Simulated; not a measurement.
`CO[Si](C)(O)Cl` + HBr → `CO[Si](O)(Cl)Br` + CH₄  (ligand exchange at the Si–C bond)

Isolated molecules relaxed with PBE0-D4/def2-TZVP; ΔE leaves out vibrations. CBS: MP2 limit from def2 TZ/QZ plus the TZ coupled-cluster correction, frozen cores. This one scheme is used for every species. For Br outer-core shells are correlated without core-valence functions, which leaves a few kJ/mol of doubt a bond. Scalar relativity is left out up to krypton. One conformer a species, not always the lowest.

```csv
species,CCSD(T)/CBS(def2) energy (Eh)
`CO[Si](C)(O)Cl`,-979.69331
HBr,-2573.91920
`CO[Si](O)(Cl)Br`,-3513.18483
CH₄,-40.46206
```

**Question.** Work out ΔE.

**Answer.** ΔE = (-3513.18483) + (-40.46206) − (-979.69331) − (-2573.91920) = -0.03438 Eh = -90.3 kJ/mol.

Largest T1 diagnostic among the species: 0.010.

Wall times of runs on species here: PBE0-D4/def2-TZVP relaxation (4 runs), 0.85 to 78 s each. They ran on 2 threads of AMD EPYC 7R13 (where recorded), plus one NVIDIA H100 GPU for 2 of the runs. Some shared hosts and GPUs; development build.
